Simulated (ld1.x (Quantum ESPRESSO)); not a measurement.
# nobelium: PAW pseudisation with LDA (PZ), scalar-relativistic reference atom.

* Element: No
* Generator: ld1.x (Quantum ESPRESSO) 7.5
* Type: PAW
* Functional: LDA (PZ)
* Relativity: scalar-relativistic
* Frozen core: [Rn]
* Valence charge: 16
* Reference configuration: 5f14 6d0 7s2 7p0
* Partial waves: 7s (bound): rcut 2.75, rcutus 3.00 bohr; 7s channel at 0.05 Ry: rcut 2.75, rcutus 3.00 bohr; 7p (bound, empty): rcut 2.85, rcutus 3.55 bohr; 7p channel at 0.4 Ry: rcut 2.85, rcutus 3.55 bohr; 6d (bound, empty): rcut 2.25, rcutus 3.00 bohr; 6d channel at 0.45 Ry: rcut 2.25, rcutus 3.00 bohr; 5f (bound): rcut 1.10, rcutus 1.35 bohr; 5f channel at 0.2 Ry: rcut 1.10, rcutus 1.35 bohr
* Local potential: all-electron potential smoothed inside 1.05 bohr (lloc = -2)
* Core correction: Bessel-smoothed model core inside 0.95 bohr
* Augmentation charge: GAUSS, radius 0.85 bohr

All-electron outer shells of the reference configuration (LDA (PZ), scalar-relativistic, ld1.x):

```tsv
shell	level (eV)	outermost node (bohr)	outermost maximum (bohr)
6s	-64.32	0.64	1.09
6p	-25.85	0.73	1.35
5f	-5.94	0.36	0.79
7s	-4.35	1.45	3.08
7p	-0.84	1.94	4.95
6d	-0.41	0.88	2.46
```

**Question.** Does the generator finish with these settings?

**Answer.** Yes, a potential is produced and its reference levels are reproduced.

**Question.** Does the potential have ghost states?

**Answer.** Ghost state, extra bound levels that the all-electron valence spectrum of the same l lacks: p at -75.7 eV (s not tested). A true bound ghost makes a file unfit for plane-wave use.

**Question.** Is the overlap operator S = 1 + Σ q|β⟩⟨β| positive definite (Bessel basis up to 400 Ry)?

**Answer.** No: its lowest eigenvalue is -0.053, in the s channel, so the generalised eigenproblem breaks down once the basis is large enough.

Its largest configuration-test error is -1170 meV (5f13 6d0 7s0 7p0), which is poor. 2 of 9 tests not solved or not reliable. Not counted: 5f14 6d0 7s1 7p0 (solver errors, printed error +2.4 eV).

Its overlap operator is not positive definite in a basis up to 400 Ry (lowest eigenvalue s -0.05), so the file is unfit for use: the generalised eigenproblem breaks down once the basis is large enough, and its test numbers describe a broken file.

Time and hardware: the calculation behind this needed 6.9 s of wall time on one thread (processor not recorded).
